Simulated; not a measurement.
Li₁₉⁺. Total charge 1; singlet. Geometry PBE/def2-SVP, basis def2-TZVP.

```xyz
19

Li   -2.710    0.967    1.746
Li    3.457    1.142   -2.580
Li    1.808    0.271   -0.730
Li    2.257    3.099    0.490
Li    2.239    0.509    2.193
Li   -0.329    1.685    3.463
Li    2.047   -2.302    0.687
Li   -1.995    0.859   -1.324
Li   -1.391    3.824    0.609
Li   -1.909   -1.797    3.609
Li   -0.664   -3.761    0.469
Li    1.826   -2.397   -2.393
Li   -0.325   -0.895    1.720
Li   -2.887   -1.700    0.323
Li   -1.822   -2.455   -2.751
Li    0.484    2.715   -1.929
Li   -0.300   -1.333   -0.896
Li   -0.093    1.521    0.643
Li    0.306    0.048   -3.351
```

| run | HOMO (eV) | LUMO (eV) |
| --- | --- | --- |
| A | -5.72 | -4.49 |
| B | -5.33 | -4.86 |
| C | -5.43 | -4.81 |
| D | -5.37 | -4.97 |
| E | -5.53 | -4.46 |
| F | -6.15 | -3.62 |

B3LYP takes the VWN-RPA correlation. HSE06 is defined as in plane-wave codes, on full-range PBE exchange. Another isomer (singlet) lies 0.65 eV lower at PBE0/def2-TZVP; other spin states weren't run for this one.

**Question.** The runs used B3LYP, CAM-B3LYP, HSE06, PBE, PBE0, r2SCAN. Estimate which is which.

**Answer.** A PBE0 (25 % exact exchange); B r2SCAN (0 % exact exchange); C HSE06 (range-separated); D PBE (0 % exact exchange); E B3LYP (20 % exact exchange); F CAM-B3LYP (range-separated). Exact exchange lowers occupied and raises empty levels; among semilocal functionals meta-GGAs tend to open the gap a little, and such runs are hard to tell apart. The gap grows from 0.40 eV (PBE) to 2.53 eV (CAM-B3LYP). The restricted singlet is unstable towards broken spin symmetry in Hartree–Fock (as tested in another run); at PBE0/def2-TZVP, r2SCAN/def2-TZVP, HSE06/def2-TZVP, PBE/def2-TZVP and others this wasn't settled.

Cost: 6 timed runs behind this (inputs of 19 atoms) took 7 to 13 s of wall time each (median 9.8 s), on 4 threads of Arm Neoverse V2. For example: PBE/def2-TZVP single point, 7 s; B3LYP/def2-TZVP single point, 9.5 s; PBE0/def2-TZVP single point, 10 s; CAM-B3LYP/def2-TZVP single point, 12 s; r2SCAN/def2-TZVP single point, 13 s. Launch command: `dft run in.yaml --threads 4 --pin off --events-out ev --progress --plain --max-ram 4787MiB`. Each time covers all that its run computed. The hosts were shared, so the times are rough. The program was a development build.
